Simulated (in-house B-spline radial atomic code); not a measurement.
# Removing one electron from Es⁹⁷⁺

Closed shell 1s2. Computed with an all-electron radial atomic-structure program (B-spline basis): Koopmans values of Dirac-Hartree-Fock plus a diagonal self-energy, in second order or with its direct term screened (direct RPA, with the hole-particle interaction, or full time-dependent Hartree-Fock), linearised in energy; no-pair Dirac-Coulomb Hamiltonian, finite nucleus. Shifts add to the Koopmans value (the ΔSCF shift is orbital relaxation alone); the final value takes TDHF screening with Breit and QED.

Command:
```bash
python run_mb.py task.json out
```
Settings (nuclear radius in fm, box in bohr, cutoff in hartree):
```
basis_form          2
Z                   99
core_configuration  1s2
rms_radius          5.85048
mass_number         252
speed_of_light      137.036
box_radius          1.609
lmax                7
intervals           54
virtual_cutoff      39204.0
```

Run time, properties included: 0.4 s on 1 thread of Intel(R) Xeon(R) Platinum 8488C, on a shared host.

Energies in eV:

```json
{"subshell": "1s1/2", "Koopmans": "155103.88", "ΔSCF shift": "-2.782", "second order": "?", "direct RPA": "?", "hole-particle": "?", "TDHF": "?", "Breit + QED": "?", "final": "?"}
```

What does the self-energy do to 1s1/2?

It shifts the removal energy by -1.221 eV in second order, -1.178 with direct RPA, -1.224 with the hole-particle term and -1.234 with TDHF screening (quasi-particle weight 1.000); Breit and QED add -767.005 eV. The final value is 154335.64 eV, against 154344 ± 6 eV (NIST, tabulated theory). Recoil and two-electron QED terms are left out.
